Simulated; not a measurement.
Nd2+, configuration [Xe] 4f4.

Calculated with a radial shooting solver on a logarithmic mesh with Libxc functionals: scalar-relativistic Kohn-Sham, PBE, spin-polarised, spherical densities, point nucleus; open shells are filled with parallel spins first (spin-orbit coupling, left out, can overturn this in heavy ions).

Energy parts (eV):
| part | energy |
|---|---|
| total | -261867.94 |
| kinetic | 278727.23 |
| electron-nucleus | -635303.13 |
| Hartree | 100748.28 |
| exchange-correlation | -6040.31 |

Orbitals (lengths in bohr, moments of r in powers of bohr; r(max) is where P^2 peaks):
orbital  occ.  eigenvalue (eV)   r(max)      <r^2>      <r^4>
1s up       1        -43416.25  0.01510  0.0007598  1.526e-06
1s down     1        -43416.25  0.01510  0.0007598  1.526e-06
2s up       1        -7032.601  0.08549    0.01203  0.0002487
2s down     1        -7032.593  0.08549    0.01203  0.0002487
2p up       3        -6287.722  0.06892   0.009624  0.0001832
2p down     3        -6287.718  0.06892   0.009624  0.0001832
3s up       1        -1535.807   0.2438    0.08105   0.009931
3s down     1        -1534.745   0.2437    0.08098   0.009910
3p up       3        -1300.925   0.2388    0.08111    0.01038
3p down     3        -1299.869   0.2387    0.08102    0.01036
3d up       5        -975.1146   0.1961    0.06884   0.008495
3d down     5        -974.2987   0.1960    0.06873   0.008462
4s up       1        -316.6010   0.5653     0.4165     0.2524
4s down     1        -313.6979   0.5651     0.4161     0.2520
4p up       3        -239.7240   0.5901     0.4708     0.3320
4p down     3        -236.7966   0.5898     0.4704     0.3316
4d up       5        -130.4834   0.6190     0.5810     0.5517
4d down     5        -127.5285   0.6184     0.5813     0.5540
4f up       4         -15.4790   0.6633      1.535      7.043
4f down     0         -12.9214   0.6647      1.762      10.13
5s up       1         -54.1389    1.317      2.412      8.582
5s down     1         -52.2596    1.327      2.465      8.996
5p up       3         -35.5304    1.492      3.290      16.60
5p down     3         -34.0844    1.508      3.391      17.71

The highest occupied level is 4f up at -15.479 eV. Summed over all electrons, <r^2> = 41.95 bohr^2, which gives a Langevin (diamagnetic) susceptibility term of -33.2 x 10^-6 cm^3/mol. The density falls to 0.001 e/bohr^3 at r = 3.59 bohr.

The run behind this took 0.25 s on one thread (processor not recorded).
